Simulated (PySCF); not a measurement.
Order these species by their calculated properties.

Species are written as SMILES; each is one conformer at its optimised geometry, gas phase, non-relativistic unless stated; the electronic structure was computed with PySCF and density fitting.

Dipoles, sizes and rotational constants follow the conformer. The torsions of the flexible species, by atom-mapped SMILES:
- `[CH2:1][O:2][Si@:3]([F:4])([CH:5]=[CH2:6])[O:7][CH3:8]`: C1–O2–Si3–F4 -164°, O2–Si3–C5–C6 108°, O2–Si3–O7–C8 -175°
- `[SiH3:1][O:2][C@H:3]1[CH:4][CH:5]=[CH:6][CH2:7]1`: Si1–O2–C3–C4 55°
- `[CH3:1][C-:2]1[CH:3][O:4][C:5]([OH:6])=[C:7]1[Cl:8]`: H–O6–C5–O4 59°
- `[NH2:1][C:2](=[O:3])[C:4]1[CH2:5][C@H:6]1[F:7]`: N1–C2–C4–C5 -150°, H–N1–C2–O3 -10°, H–N1–C2–O3 -166°
- `[CH3:1][C@@H:2]([CH2:3][F:4])[C:5]([NH2:6])[S-:7]`: C1–C2–C3–F4 -64°, C1–C2–C5–N6 80°, H–N6–C5–C2 -56°, H–N6–C5–C2 -173°
- `[CH:1]#[C:2][C:3]#[C:4][C:5]=[CH:6][CH:7]=[CH2:8]`: C5–C6–C7–C8 180°
- `[CH3:1][O:2][Si@@H:3]([F:4])/[CH:5]=[C:6]\[CH2:7][OH:8]`: C1–O2–Si3–F4 51°, O2–Si3–C5–C6 30°, C5–C6–C7–O8 17°, H–O8–C7–C6 -50°
- `[OH:1][CH2:2][C@H:3]1[CH:4]=[CH:5][CH:6][SiH2:7]1`: O1–C2–C3–C4 68°, H–O1–C2–C3 -61°

The conformers of `OC[C@@H]1[C]=CC[SiH2]1` [doublet state] aren't listed.

(1) Rank by isotropic g value, lowest first (unrestricted B3LYP/pcH-1, mean-field spin–orbit at GFN2-xTB geometries).
A. `C1C=C[CH][C@@H]1O[SiH3]` [radical]
B. `[CH2]O[Si@](F)(C=C)OC` [radical]
C. `NC(=O)[C]1C[C@H]1F` [radical]
D. `C[C@@H](CF)[C](N)[S-]` [radical]
E. `C[C-]1[CH]OC(O)=C1Cl` [radical]
F. `OC[C@@H]1[C]=CC[SiH2]1` [radical]

(2) By how much do the two ends of that ranking differ?

(3) Rank by smallest rotational constant, lowest first (GFN2-xTB).
A. `NC(=O)[C]1C[C@H]1F` [radical]
B. `C#CC#C[C]=CC=C` [radical]
C. `CO[Si@@H](F)/C=[C]\CO` [radical]
D. `C[C+]1[C](F)C=CC=C1C#N` [radical]
E. `OC[C@H]1C=C[CH][SiH2]1` [radical]
F. `[SiH3]O[C@H]1[CH]C=CC1` [radical]

(4) By how much do the two ends of that ranking differ?

## Answers

(1) F (2.00217), A (2.00258), E (2.00305), B (2.00317), C (2.00351), D (2.00594).

(2) By 0.00377, between `C[C@@H](CF)[C](N)[S-]` [charge -1 and doublet state] and `OC[C@@H]1[C]=CC[SiH2]1` [doublet state].

(3) B (0.581 GHz), D (0.776 GHz), C (0.878 GHz), F (1.141 GHz), E (1.234 GHz), A (1.517 GHz).

(4) By 0.936 GHz, between `NC(=O)[C]1C[C@H]1F` [doublet state] and `C#CC#C[C]=CC=C` [doublet state].

Cost: 10 timed runs behind this (inputs of 12 to 16 atoms) needed 34 s to 2.2 min of wall time each (median 72 s), on one thread of various Arm Neoverse and Intel Xeon processors. The hosts were shared, so the times are rough.
